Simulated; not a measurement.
Reactions of CH6BClSSi, SMILES `BS[SiH](C)Cl`.

Calculated with an electronic-structure code (gas phase, PBE0-D4/def2-TZVP geometries, no zero-point term in ΔE). CCSD(T)/CBS adds triple-zeta CCSD(T) − MP2 to the extrapolated MP2 energy (def2 sets, frozen cores). This one scheme is used for every species. Functionals use def2-TZVPP. For Ge outer-core shells are correlated without core-valence functions, which leaves a few kJ/mol of doubt a bond. Scalar relativity is left out up to krypton. One conformer a species, not always the lowest.

```csv
reaction,CCSD(T)/CBS(def2) (kJ/mol)
`BS[SiH](C)Cl` + `F[SiH2][GeH3]` → `BS[SiH2]C` + `F[SiH](Cl)[GeH3]`,-1
`BS[SiH](C)Cl` + H–F → `C[SiH](F)Cl` + `BS`,-87
`BS[SiH](C)Cl` + `F[SiH](Cl)[S][GeH3]` → `C[Si@@H](Cl)S[Si@@H](F)Cl` + `B[S][GeH3]`,?
`BS[SiH](C)Cl` + `F[CH]([SiH3])[Al]([F])[Cl]` → `C[SiH](Cl)[Al]([F])[Cl]` + `BSC(F)[SiH3]`,87
`BS[SiH](C)Cl` + `C=C[SiH2]N` → `BN[SiH2]C=C` + `C[SiH](S)Cl`,-50
`BS[SiH](C)Cl` + `C[SiH2]S[SiH2]Cl` → `C[SiH](Cl)S[SiH2]Cl` + `BS[SiH2]C`,?
`BS[SiH](C)Cl` + HCl → `BCl` + `C[SiH](S)Cl`,-2
`BS[SiH](C)Cl` + `CB(C)F` → `BCB(C)F` + `C[SiH](S)Cl`,78
`BS[SiH](C)Cl` + `[AlH2][O]C=S` → `C[SiH](Cl)OC=S` + `B[S][AlH2]`,?
`BS[SiH](C)Cl` + `[SiH3]CO[SiH2]Cl` → `BOC[SiH3]` + `C[SiH](Cl)S[SiH2]Cl`,-20
```

Problem. Fill in the missing values. (An estimate is asked.)

Solution. The program gave: `BS[SiH](C)Cl` + `F[SiH](Cl)[S][GeH3]` → `C[Si@@H](Cl)S[Si@@H](F)Cl` + `B[S][GeH3]`: -1.5 kJ/mol; `BS[SiH](C)Cl` + `C[SiH2]S[SiH2]Cl` → `C[SiH](Cl)S[SiH2]Cl` + `BS[SiH2]C`: -3.6 kJ/mol; `BS[SiH](C)Cl` + `[AlH2][O]C=S` → `C[SiH](Cl)OC=S` + `B[S][AlH2]`: -5.3 kJ/mol.

Largest T1 diagnostic: 0.018, for `[AlH2][O]C=S`.

Wall times of runs on species here (2 to 13 atoms): PBE0-D4/def2-TZVPP single point (27 runs), 0.15 to 6.5 s each on 2 to 4 threads, plus one NVIDIA H100 GPU for 2 of the runs; PBE0-D4/def2-TZVP vibrational analysis (21 runs), 1.2 s to 5.3 min each on 2 to 4 threads. They ran on various AMD EPYC, Arm Neoverse and Intel Xeon processors (where recorded). Some hosts and some GPUs were shared, and the program was a development build.
